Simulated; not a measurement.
`FC(F)(F)C[O][GaH2]` + H₂ → `CC(F)(F)F` + `[OH][GaH2]`  (hydrogenolysis of a C–O bond)

Isolated molecules relaxed with PBE0-D4/def2-TZVP; ΔE leaves out vibrations. CCSD(T)/CBS adds triple-zeta CCSD(T) − MP2 to the extrapolated MP2 energy (def2 sets, frozen cores). This one scheme is used for every species. Functionals use def2-TZVPP. For Ga outer-core shells are correlated without core-valence functions, which leaves a few kJ/mol of doubt a bond. Scalar relativity is left out up to krypton. Each species was taken in one conformer, which may not be the lowest.

`FC(F)(F)C[O][GaH2]`:

```xyz
11

F    -1.707   -1.046   -1.143
C    -1.352   -0.466    0.003
F    -2.237   -0.828    0.938
F    -1.476    0.865   -0.175
C     0.057   -0.827    0.428
O     0.982   -0.393   -0.506
Ga    1.637    1.285   -0.503
H     0.197   -0.394    1.428
H     0.095   -1.918    0.522
H     2.409    1.634   -1.803
H     1.394    2.088    0.813
```

H₂:

Cartesian coordinates in Å:
```
H -0.219 -0.104 0.283
H 0.219 0.104 -0.283
```

`CC(F)(F)F`:

Z-matrix (Å, degrees):
```
C
C 1 1.497
H 1 1.089 2 109.3
H 1 1.089 2 109.3 3 -120.0
H 1 1.089 2 109.3 3 120.0
F 2 1.341 1 111.8 3 180.0
F 2 1.341 1 111.8 3 -60.0
F 2 1.341 1 111.8 3 60.0
```

`[OH][GaH2]`:

Z-matrix (Å, degrees):
```
Ga
O 1 1.788
H 1 1.565 2 117.5
H 1 1.556 2 113.8 3 180.0
H 2 0.959 1 114.1 3 0.0
```

Is it downhill or uphill in electronic energy at CCSD(T)/CBS, and by how much? (Estimate.)

The calculation gave: Downhill: ΔE = -114.8 kJ/mol.

What do these levels give: PBE0-D4, PBE-QIDH, BLYP, PBE0, BHLYP, LC-ωPBE? (Estimate.)

The program gave: PBE0-D4 -113.3, PBE-QIDH -118.7, BLYP -120.0, PBE0 -120.4, BHLYP -122.1, LC-ωPBE -120.8 kJ/mol.

Largest T1 diagnostic among the species: 0.015.

At CCSD(T), def2-SVP lies +15.3 kJ/mol from the extrapolated value and def2-TZVPP +2.4 kJ/mol. Leaving LDA and LC-ωPBE aside and taking each functional with its dispersion term where it has one, the values, not all of them listed here, spread over 16.5 kJ/mol, from B2PLYP to revPBE-D4. LDA lies +10.4 kJ/mol from PBE without D4.

Wall times of runs on species here (2 to 11 atoms): revPBE-D4/def2-TZVPP single point (4 runs), 0.1 to 2.8 s each; PBE-D4/def2-TZVPP single point (4 runs), 0.1 to 3.3 s each; CCSD(T)/def2-SVP single point (4 runs), 0.1 to 27 s each; LC-wPBE/def2-TZVPP single point (2 runs), 1.6 to 3.8 s each; PBE0-D4/def2-TZVP relaxation (4 runs), 0.15 s to 2 min each; PBE0-D4/def2-TZVP vibrational analysis (4 runs), 0.15 s to 4.6 min each. They ran on 2 to 4 threads of Arm Neoverse V2 (where recorded). Some hosts were shared, and the program was a development build.
